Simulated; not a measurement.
All-electron atom: Tm6+ in [Xe] 4f8 6s1 (not the ground configuration). All-electron calculation, scalar-relativistic Kohn-Sham, r2SCAN, spin-polarised, spherical densities, finite nucleus; open shells are filled with parallel spins first (spin-orbit coupling, left out, can overturn this in heavy ions); meta-GGA in the generalised Kohn-Sham scheme; Fermi nuclear charge, rms radius 5.2256 fm. Program: a radial shooting solver on a logarithmic mesh with Libxc functionals.

Normalised radial functions P(r) = r R(r), r in bohr:

r	5s down	5p down	4f down
0.001759	0.0872	0.0038	0.0000
0.002346	0.1066	0.0062	0.0000
0.003154	0.1289	0.0101	0.0000
0.004207	0.1514	0.0164	0.0000
0.005656	0.1722	0.0266	0.0000
0.007543	0.1855	0.0421	0.0000
0.01014	0.1841	0.0662	0.0001
0.01353	0.1584	0.0999	0.0002
0.01819	0.0964	0.1461	0.0005
0.02426	-0.0031	0.1991	0.0014
0.03261	-0.1347	0.2494	0.0040
0.04384	-0.2554	0.2685	0.0109
0.05848	-0.2924	0.2192	0.0273
0.07862	-0.1730	0.0670	0.0661
0.1049	0.0975	-0.1609	0.1448
0.141	0.3762	-0.3588	0.2948
0.188	0.3775	-0.3320	0.5255
0.2528	-0.0316	0.0119	0.8300
0.3372	-0.5264	0.4455	1.1136
0.4533	-0.5384	0.5380	1.2665
0.6046	0.1079	0.0659	1.1891
0.8129	0.8906	-0.6628	0.9146
1.084	1.1305	-1.0554	0.5798
1.458	0.7822	-0.8922	0.2838
1.96	0.3087	-0.4432	0.0985
2.614	0.0667	-0.1280	0.0225
3.514	0.0058	-0.0169	0.0025
4.687	0.0002	-0.0008	0.0001
6.302	0.0000	0.0000	0.0000

5s down: eigenvalue -148.83 eV, 4 radial nodes at r = 0.0241, 0.0956, 0.249, 0.582 bohr, <r> = 1.12 bohr, 90 % of the charge inside 1.59 bohr. 5p down: eigenvalue -115.93 eV, 3 radial nodes at r = 0.0861, 0.251, 0.621 bohr, <r> = 1.25 bohr, 90 % of the charge inside 1.78 bohr. 4f down: eigenvalue -115.05 eV, 0 radial nodes, <r> = 0.644 bohr, 90 % of the charge inside 1.05 bohr.

The calculation behind this took 0.17 s on one thread (processor not recorded).
